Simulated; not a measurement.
Consider the ligand exchange at a Ge–O bond: `C[O][GeH]([OH])[F]` + H–F → `C[O][GeH]([F])[F]` + H₂O.

Computed with an electronic-structure code on PBE0-D4/def2-TZVP structures; ΔE is electronic, products minus reactants. CCSD(T)/CBS is the MP2 limit (def2-TZVPP, def2-QZVPP) plus CCSD(T) − MP2 in def2-TZVPP, frozen cores. This one scheme is used for every species. DFT in def2-TZVPP. For Ge outer-core shells are correlated without core-valence functions, which leaves a few kJ/mol of doubt a bond. Scalar relativity is left out up to krypton. Each species was taken in one conformer, which may not be the lowest.

```tsv
level	ΔE (kJ/mol)
PBE-D4	-28.1
r2SCAN-D4	-30.9
HF/def2-QZVPP	-37.4
CCSD/CBS(def2)	-26.6
```

Question: What does CCSD(T)/CBS give? (Best estimate.)

Answer: The calculation gave: -25.5 kJ/mol. The listed levels differ from it by -2.6, -5.4, -11.9, -1.1 kJ/mol.

Largest T1 diagnostic among the species: 0.012.

In def2-TZVPP, CCSD(T) changes the Hartree–Fock value by +9.5 kJ/mol (the triples alone add +1.1 kJ/mol) and MP2 changes it by +11.3 kJ/mol.

CCSD(T)/CBS has its own doubt, a few kJ/mol and more with outer-core shells, so smaller differences from it don't rank the levels.

Wall times of runs on species here: PBE0-D4/def2-TZVP relaxation (4 runs), 0.76 to 52 s each. They ran on 2 to 4 threads of AMD EPYC 7R13 or Arm Neoverse N1 (where recorded), plus one NVIDIA H100 GPU for one of the runs. Some shared hosts and GPUs; development build.
